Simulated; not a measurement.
`CBC[SiH2]O` + `CCCF` → `CBCF` + `CCC[SiH2]O`  (formal exchange of groups at a B–C bond)

Isolated molecules relaxed with PBE0-D4/def2-TZVP; ΔE leaves out vibrations. CCSD(T)/CBS adds triple-zeta CCSD(T) − MP2 to the extrapolated MP2 energy (def2 sets, frozen cores). DFT in def2-TZVPP. B3LYP here is the variant with VWN-RPA as its local correlation; programs differ in this. One conformer a species, not always the lowest.

(1) Is it downhill or uphill in electronic energy at CCSD(T)/CBS, and by how much? (An estimate is asked.)

(2) What do these levels give: ωB97X-V, ωB97M-V, B2PLYP, PBE0, B3LYP, CCSD(T)/def2-TZVPP? (Best estimate.)

Largest T1 diagnostic among the species: 0.011.

## Answers

(1) The program gave: Uphill: ΔE = +47.8 kJ/mol.

(2) The program gave: ωB97X-V 45.4, ωB97M-V 46.0, B2PLYP 47.5, PBE0 47.4, B3LYP 45.8, CCSD(T)/def2-TZVPP 48.3 kJ/mol.

Wall-clock times of runs on species here: CCSD(T)/def2-TZVPP single point (4 runs), 36 s to 10 min each. They ran on 2 to 4 threads of various AMD EPYC and Intel Xeon processors. Shared hosts; development build.
